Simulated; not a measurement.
Calculated with an electronic-structure code (gas phase, PBE0-D4/def2-TZVP geometries, no zero-point term in ΔE). CBS: MP2 limit from def2 TZ/QZ plus the TZ coupled-cluster correction, frozen cores. Functionals use def2-TZVPP. B3LYP here is the variant with VWN-RPA as its local correlation; programs differ in this. Scalar relativity is left out up to krypton. Each species was taken in one conformer, which may not be the lowest.

Consider the formal exchange of groups at a Zn–C bond: `O[C](F)(Cl)[ZnH]` + `[SiH3]C1C=N1` → `[SiH3]C1N=[C]1[ZnH]` + `OC(F)Cl`.

`O[C](F)(Cl)[ZnH]`:

Cartesian coordinates in Å:
```
O 0.770 0.516 1.118
C -0.090 0.350 0.091
F -1.228 1.080 0.323
Cl 0.618 1.107 -1.449
Zn -0.396 -1.535 -0.436
H 0.947 1.460 1.248
H -0.621 -2.978 -0.895
```

`[SiH3]C1C=N1`:

Z-matrix (Å, degrees):
```
Si
C 1 1.869
H 1 1.489 2 109.8
H 1 1.486 2 108.9 3 119.8
H 1 1.487 2 110.8 3 -119.6
C 2 1.453 1 123.5 3 -104.8
N 2 1.561 1 118.4 3 -161.7
H 2 1.091 1 117.3 3 56.3
H 6 1.083 2 150.3 1 80.3
```

`[SiH3]C1N=[C]1[ZnH]`:

```xyz
10

Si    1.306    1.104    0.271
C     0.539   -0.590    0.359
N    -0.599   -0.839    1.342
C    -0.914   -0.822    0.129
Zn   -2.440   -1.001   -1.036
H     2.181    1.205   -0.931
H     0.223    2.120    0.168
H     2.135    1.410    1.469
H     1.198   -1.448    0.217
H    -3.629   -1.140   -1.989
```

`OC(F)Cl`:

Cartesian coordinates in Å:
```
O -0.030 -1.091 0.276
C 0.048 0.116 -0.316
F 1.256 0.696 -0.105
Cl -1.190 1.261 0.297
H 0.029 -0.982 1.233
H -0.113 -0.001 -1.386
```

| level | ΔE (kcal/mol) | difference from CCSD(T)/CBS |
| --- | --- | --- |
| PBE-D4 | -10.3 | 1.7 |
| r2SCAN-D4 | -11.1 | 0.9 |
| ωB97X-V | -12.2 | -0.2 |
| B2PLYP | -12.4 | -0.4 |
| PBE | -10.3 | 1.7 |
| r2SCAN | -11.1 | 0.9 |
| PBE0 | -12.2 | -0.2 |
| B3LYP | -11.3 | 0.7 |
| HF/def2-TZVPP | -15.3 | -3.3 |
| MP2/def2-TZVPP | -14.5 | -2.5 |
| CCSD/def2-TZVPP | -13.9 | -1.9 |
| CCSD(T)/def2-TZVPP | -13.5 | -1.5 |
| HF/def2-QZVPP | -15.2 | -3.2 |
| HF/CBS(def2) | -15.2 | -3.2 |
| MP2/CBS(def2) | -13.0 | -1.0 |
| CCSD/CBS(def2) | -12.4 | -0.4 |
| CCSD(T)/CBS | -12.0 | 0 |

Largest T1 diagnostic among the species: 0.015.

From PBE to PBE0 (25 % exact exchange), in def2-TZVPP and without D4, ΔE moves by −1.9 kcal/mol. In def2-TZVPP, CCSD(T) changes the Hartree–Fock value by +1.8 kcal/mol (the triples alone add +0.4 kcal/mol) and MP2 by +0.8 kcal/mol.

CCSD(T)/CBS has its own doubt, a few kJ/mol, so smaller differences from it don't rank the levels.

Wall times of runs on species here (6 to 10 atoms): PBE-D4/def2-TZVPP single point (4 runs), 1.5 to 4.3 s each on 2 to 4 threads; PBE0-D4/def2-TZVPP single point (4 runs), 1.7 to 5.5 s each on 2 to 4 threads; wB97X-V/def2-TZVPP single point (4 runs), 4.7 to 14 s each on 2 to 4 threads; MP2/def2-QZVPP single point (2 runs), 8.5 to 19 s each on 2 threads; CCSD(T)/def2-TZVPP single point (2 runs), 29 to 51 s each on 2 threads; PBE0-D4/def2-TZVP vibrational analysis (3 runs), 47 s to 1.9 min each on 2 to 4 threads. They ran on various AMD EPYC and Arm Neoverse processors. The hosts were shared, and the program was a development build.
